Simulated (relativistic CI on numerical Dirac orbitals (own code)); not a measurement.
**What each ingredient does to the levels of Rn³⁷⁺**

Base calculation: Dirac-Coulomb-Breit CI, separate exchange-only KLI orbitals for each configuration, QED by a radiative potential, unscaled Slater integrals.

Configuration list (outside the closed core [Ar] 3d10): 4s2 4p6 4d10 4f3, 4s2 4p6 4d9 4f4, 4s2 4p6 4d10 4f2 5s, 4s2 4p5 4d10 4f4, 4s2 4p6 4d10 4f2 5p, 4s2 4p6 4d10 4f 5s2, 4s2 4p6 4d10 4f 5s 5p, 4s 4p6 4d10 4f4, 4s2 4p6 4d10 4f2 5d, 4s2 4p6 4d9 4f3 5s, 4s2 4p6 4d9 4f2 5s2, 4s2 4p6 4d10 4f2 6s, 4s 4p6 4d10 4f2 5s2. Levels of other configurations are missing.

Variants: (1) only the first 3 configurations. Shifts of the energy above 4s2 4p6 4d10 4f3 4I°_9/2, in cm⁻¹, for the lowest level and the first level of each name with at least 55 % of one term (blank where a level changes its place among those of its configuration and J or its character, or is not in the variant):

| Level | Base | Δ(1) |
| --- | --- | --- |
| 4s2 4p6 4d10 4f3 4I°_9/2 | 0 | 0 |
| 4s2 4p6 4d10 4f3 4I°_11/2 | 63738 | -255 |
| 4s2 4p6 4d10 4f3 4I°_13/2 | 102561 | -30 |
| 4s2 4p6 4d10 4f3 4F°_5/2 | 112498 | +2124 |
| 4s2 4p6 4d10 4f3 4G°_7/2 | 135483 | +2330 |
| 4s2 4p6 4d10 4f3 2K°_13/2 | 158696 | +202 |
| 4s2 4p6 4d10 4f3 2D°_5/2 | 210780 | +1948 |
| 4s2 4p6 4d10 4f3 2H°_9/2 | 219541 | +3122 |
| 4s2 4p6 4d10 4f3 4D°_7/2 | 227312 | +3781 |
| 4s2 4p6 4d10 4f3 2I°_13/2 | 232098 | +1138 |
| 4s2 4p6 4d10 4f3 2L°_17/2 | 238049 | +1638 |
| 4s2 4p6 4d10 4f3 2F°_7/2 | 293263 | +6082 |
| 4s2 4p6 4d9 4f4 6G_3/2 | 2145549 | -673 |

At this charge energies of transitions that change n are usually good to better than 1 %, and those within a shell (Δn = 0) to a few per cent. Terms inside the open d or f shell come out 10 to 20 % too wide with unscaled integrals.

Ionisation energy from the two ground configurations alone: base 1576.13 eV. The NIST ASD value (theoretical) is 1590 eV.

LS names give the leading component of a level, which can be under half, so a name can repeat, a term be missing and a line seem to break the LS rules.

Timing: of two timed runs behind this, the shorter needed 1.1 s of wall time and the longer 3.8 s, on one thread (processor not recorded).
